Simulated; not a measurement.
Task: The mean radii <r> (bohr) of the occupied orbitals of an atom or ion are listed with their occupations. Method: non-relativistic Kohn-Sham, PBE, spin-polarised, spherical densities, point nucleus; computed with a radial shooting solver on a logarithmic mesh with Libxc functionals.

| orbital | occ. | <r> |
|---|---|---|
| 1s up | 1 | 0.01467 |
| 1s down | 1 | 0.01467 |
| 2s up | 1 | 0.06112 |
| 2s down | 1 | 0.06112 |
| 2p up | 3 | 0.05147 |
| 2p down | 3 | 0.05147 |
| 3s up | 1 | 0.1490 |
| 3s down | 1 | 0.1490 |
| 3p up | 3 | 0.1408 |
| 3p down | 3 | 0.1408 |
| 3d up | 5 | 0.1214 |
| 3d down | 5 | 0.1214 |
| 4s up | 1 | 0.2913 |
| 4s down | 1 | 0.2914 |
| 4p up | 3 | 0.2864 |
| 4p down | 3 | 0.2865 |
| 4d up | 5 | 0.2735 |
| 4d down | 4 | 0.2735 |

Name the element and its charge. Open shells, if any, are filled with parallel spins first.

Result: Z = 103, lawrencium, charge +58: Lr58+ in [Kr] 4d9. The 1s radius gives Z: for a bare nucleus <r> = 1.5/Z, 0.01456 bohr for Z = 103, and screening makes it slightly larger (0.01467 here). The occupations add up to 45, and the charge is Z minus that.

Run time: the run behind this took 0.13 s on one thread (processor not recorded).
